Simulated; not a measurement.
The numbers below are computed, except where a source is named.
Ds-, 111 electrons, occupied as [Rn] 5f14 6d9 7s2.

Level of theory: scalar-relativistic Kohn-Sham, LDA (Slater exchange, VWN5 correlation), spin-polarised, spherical densities, point nucleus; open shells are filled with parallel spins first (spin-orbit coupling, left out, can overturn this in heavy ions); hard spherical wall at 20 bohr (a radial shooting solver on a logarithmic mesh with Libxc functionals).

Energy parts (eV):
total: -1218531.79
kinetic: 1613190.26
electron-nucleus: -3251287.67
Hartree: 436982.82
exchange-correlation: -17417.19

Orbitals (lengths in bohr, moments of r in powers of bohr; <r^-3> diverges for s and p1/2; r(90%) holds 90 % of the orbital's charge):
orbital	occ.	eigenvalue (eV)	<1/r>	r(90%)	<r^-3>
1s up	1	-184088.8	182.6	0.0192	-
1s down	1	-184088.8	182.6	0.0192	-
2s up	1	-37140.62	42.94	0.0671	-
2s down	1	-37140.59	42.94	0.0671	-
2p up	3	-28068.74	30.59	0.0701	106600
2p down	3	-28068.72	30.59	0.0701	106600
3s up	1	-9885.574	15.29	0.163	-
3s down	1	-9885.559	15.29	0.163	-
3p up	3	-7464.304	11.96	0.180	27840
3p down	3	-7464.289	11.96	0.180	27840
3d up	5	-5977.136	10.80	0.171	2503
3d down	5	-5977.115	10.80	0.171	2503
4s up	1	-2781.923	6.671	0.338	-
4s down	1	-2781.898	6.671	0.338	-
4p up	3	-2000.018	5.420	0.382	8014
4p down	3	-1999.994	5.420	0.382	8014
4d up	5	-1434.231	4.855	0.402	677.5
4d down	5	-1434.204	4.855	0.402	677.5
4f up	7	-900.3410	4.501	0.396	158.8
4f down	7	-900.3146	4.501	0.396	158.8
5s up	1	-698.4463	3.149	0.658	-
5s down	1	-698.3928	3.149	0.658	-
5p up	3	-439.6071	2.570	0.767	2264
5p down	3	-439.5556	2.570	0.767	2264
5d up	5	-235.5098	2.187	0.885	167.2
5d down	5	-235.4522	2.187	0.885	167.2
6s up	1	-112.8218	1.406	1.37	-
6s down	1	-112.5990	1.408	1.37	-
5f up	7	-48.6645	1.729	1.14	27.26
5f down	7	-48.5532	1.730	1.14	27.30
6p up	3	-45.9246	1.068	1.76	424.4
6p down	3	-45.5403	1.070	1.76	426.1
7s up	1	-1.7296	0.4608	4.22	-
7s down	1	-1.4201	0.4547	4.31	-
6d up	5	0.9958	0.6570	3.25	14.41
6d down	4	1.4243	0.6505	3.34	14.18
7p down	0	2.5419	0.08650	16.6	0.2373
7p up	0	2.5430	0.08690	16.6	0.2700
7d down	0	2.9285	0.07781	17.0	0.05181
7d up	0	2.9296	0.07717	17.0	0.03344
6f down	0	3.3963	0.07265	17.2	0.0004390
6f up	0	3.3981	0.07263	17.2	0.0004386

The highest occupied level is 6d down at 1.424 eV. Spin moment in Bohr magnetons: 1.

Time and hardware: the run behind this took 0.58 s of wall time on one thread (processor not recorded).
